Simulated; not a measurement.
Np88+, configuration [He] 2s2 2p1.

Method: scalar-relativistic Kohn-Sham, r2SCAN, spin-polarised, spherical densities, finite nucleus; open shells are filled with parallel spins first (spin-orbit coupling, left out, can overturn this in heavy ions); meta-GGA in the generalised Kohn-Sham scheme; Fermi nuclear charge, rms radius 5.7436 fm; computed with a radial shooting solver on a logarithmic mesh with Libxc functionals.

Energy parts (eV):
| part | energy |
|---|---|
| total | -365492.69 |
| kinetic | 480026.39 |
| electron-nucleus | -852492.41 |
| Hartree | 9912.29 |
| exchange-correlation | -2938.97 |

Orbitals (lengths in bohr, moments of r in powers of bohr):
\begin{tabular}{lrrr}
orbital & occ. & eigenvalue (eV) & <1/r> \\ \hline
1s up & 1 & -131023.9 & 125.3 \\
1s down & 1 & -130984.1 & 125.3 \\
2s up & 1 & -32808.68 & 30.56 \\
2s down & 1 & -32736.44 & 30.51 \\
2p up & 1 & -29077.36 & 25.40 \\
2p down & 0 & -28996.45 & 25.37 \\
\end{tabular}

The highest occupied level is 2p up at -29077 eV. The density falls to 0.001 e/bohr^3 at r = 0.23 bohr. The electron density at the nucleus is 7.25e+06 e/bohr^3 (large components only). Spin moment in Bohr magnetons: 1.

The calculation behind this took 0.06 s on one thread (processor not recorded).
